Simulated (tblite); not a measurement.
Parent: `[CH3:1]/[CH:2]=[C:3](/[Cl:4])[SiH2:5][SiH3:6]` with C2–C3–Si5–Si6 89°, C3H9ClSi2.

Computed geometry: GFN2-xTB, gas phase. One conformer each, not checked by frequencies here.

```tsv
coordinate of the parent	value
C1–C2	1.490 Å
C2=C3	1.325 Å
C3–Cl4	1.748 Å
C3–Si5	1.896 Å
Si5–Si6	2.313 Å
C1–C2–C3	124.8°
C2–C3–Cl4	117.8°
C2–C3–Si5	130.6°
Cl4–C3–Si5	111.5°
C3–Si5–Si6	109.1°
```

Task: How does the shared frame change in `[CH3:1][C:2](=[O:3])[CH2:4]/[CH:5]=[C:6](\[Cl:7])[SiH2:8][SiH3:9]` with C1–C2–C4–C5 166°, C2–C4–C5–C6 -106°, C5–C6–Si8–Si9 -110°, C5H11ClOSi2? Atoms pair as C1 = C4, C2 = C5, C3 = C6, Cl4 = Cl7, Si5 = Si8, Si6 = Si9 (parent first).

Result: 
| parent | relative | value in the relative | change |
| --- | --- | --- | --- |
| C1–C2 | C4–C5 | 1.493 Å | +0.003 |
| C2=C3 | C5=C6 | 1.325 Å | 0.000 |
| C3–Cl4 | C6–Cl7 | 1.746 Å | -0.002 |
| C3–Si5 | C6–Si8 | 1.893 Å | -0.003 |
| Si5–Si6 | Si8–Si9 | 2.314 Å | +0.001 |
| C1–C2–C3 | C4–C5–C6 | 126.7° | +1.9 |
| C2–C3–Cl4 | C5–C6–Cl7 | 120.1° | +2.3 |
| C2–C3–Si5 | C5–C6–Si8 | 127.2° | -3.4 |
| Cl4–C3–Si5 | Cl7–C6–Si8 | 112.6° | +1.1 |
| C3–Si5–Si6 | C6–Si8–Si9 | 108.6° | -0.5 |

No shared bond changes by more than 0.004 Å. Bonds of the relative outside the shared frame: C1–C2 1.508, C2=O3 1.202, C2–C4 1.523 Å. Point group C1 → C1.

Task: How does the shared frame change in `[CH3:1][CH:2]([CH3:3])[CH2:4]/[CH:5]=[C:6](\[Cl:7])[SiH2:8][SiH3:9]` with C1–C2–C4–C5 66°, C2–C4–C5–C6 -113°, C5–C6–Si8–Si9 -111°, C6H15ClSi2? Atoms pair as C1 = C4, C2 = C5, C3 = C6, Cl4 = Cl7, Si5 = Si8, Si6 = Si9 (parent first).

Result: 
```tsv
parent	relative	value in the relative	change
C1–C2	C4–C5	1.493 Å	+0.003
C2=C3	C5=C6	1.326 Å	+0.001
C3–Cl4	C6–Cl7	1.746 Å	-0.002
C3–Si5	C6–Si8	1.891 Å	-0.005
Si5–Si6	Si8–Si9	2.314 Å	+0.001
C1–C2–C3	C4–C5–C6	127.9°	+3.1
C2–C3–Cl4	C5–C6–Cl7	120.4°	+2.6
C2–C3–Si5	C5–C6–Si8	127.4°	-3.2
Cl4–C3–Si5	Cl7–C6–Si8	112.2°	+0.7
C3–Si5–Si6	C6–Si8–Si9	108.9°	-0.2
```

Of the parent's bonds, C3–Si5 changes most (-0.005 Å). Bonds of the relative outside the shared frame: C1–C2 1.526, C2–C3 1.526, C2–C4 1.538 Å. Point group C1 → C1.

Cost: 3 timed runs behind this (GFN2-xTB geometry optimisation; inputs of 15 to 24 atoms) needed 0.19 to 1.1 s of wall time each, on one thread of Arm Neoverse V1 or Arm Neoverse V2. The hosts were shared, so the times are rough.
